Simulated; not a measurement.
`CO[CH2][AlH][GaH2]` + `BO` → `B[O][GaH2]` + `CO[CH2][AlH2]` at 500 K and 1 bar (cleavage of the Ga–Al bond).

Isolated molecules relaxed with PBE0-D4/def2-TZVP; ΔE leaves out vibrations. CBS: MP2 limit from def2 TZ/QZ plus the TZ coupled-cluster correction, frozen cores. This one scheme is used for every species. For Ga outer-core shells are correlated without core-valence functions, which leaves a few kJ/mol of doubt a bond. Scalar relativity is left out up to krypton. One conformer a species, not always the lowest. Close contacts that the SMILES don't draw, and that count in the energies: Ga···O 2.22 Å in `CO[CH2][AlH][GaH2]`.

```tsv
species	CCSD(T)/CBS energy (Eh)	H − E (kJ/mol)	S (J/(mol·K))
`CO[CH2][AlH][GaH2]`	-2321.99737	293.3	463.0
`BO`	-101.80414	113.6	256.0
`B[O][GaH2]`	-2026.35181	135.2	360.8
`CO[CH2][AlH2]`	-397.45414	258.8	391.9
```

H − E and S are ideal-gas, rigid-rotor, harmonic terms from PBE0-D4/def2-TZVP, for one conformer and one mirror image of each species. 1 Eh = 2625.50 kJ/mol, R = 8.31446 J/(mol·K).

**Question.** By hand: ΔE, ΔH, ΔS and ΔG.

**Answer.** ΔE = (-2026.35181) + (-397.45414) − (-2321.99737) − (-101.80414) = -0.00444 Eh = -11.7 kJ/mol. Δ(H − E) = 135.2 + 258.8 − 293.3 − 113.6 = -12.9, so ΔH = -24.6 kJ/mol. ΔS = 360.8 + 391.9 − 463.0 − 256.0 = 33.7 J/(mol·K). ΔG = -24.6 − 500 × (33.7)/1000 = -41.5 kJ/mol.

**Question.** By hand: the equilibrium constant, and the temperature at which ΔG would vanish if ΔH and ΔS stayed fixed.

**Answer.** log₁₀ K = −ΔG/(RT ln 10) = 4.3. ΔH and −TΔS have one sign here, so there is no such temperature.

TΔS isn't small against ΔH here. A doubt of 5 kJ/mol in ΔE shifts log₁₀ K by 0.5 here. Other conformers and mirror images would add mixing entropy, several J/(mol·K) or more a flexible species. These are equilibria of isolated gas molecules and say nothing of rates. Largest T1 diagnostic: 0.016 (customary marks: 0.02 for closed shells, 0.045 for open ones).

Wall times of runs on species here (5 to 13 atoms): PBE0-D4/def2-TZVP relaxation (4 runs), 3.9 to 61 s each on 2 threads, plus one NVIDIA H100 GPU for one of the runs; PBE0-D4/def2-TZVP vibrational analysis (4 runs), 13 s to 3.2 min each on 2 threads, plus one NVIDIA H100 GPU for one of the runs. They ran on various AMD EPYC and Arm Neoverse processors (where recorded). Some hosts and some GPUs were shared with other jobs. The program was a development build.
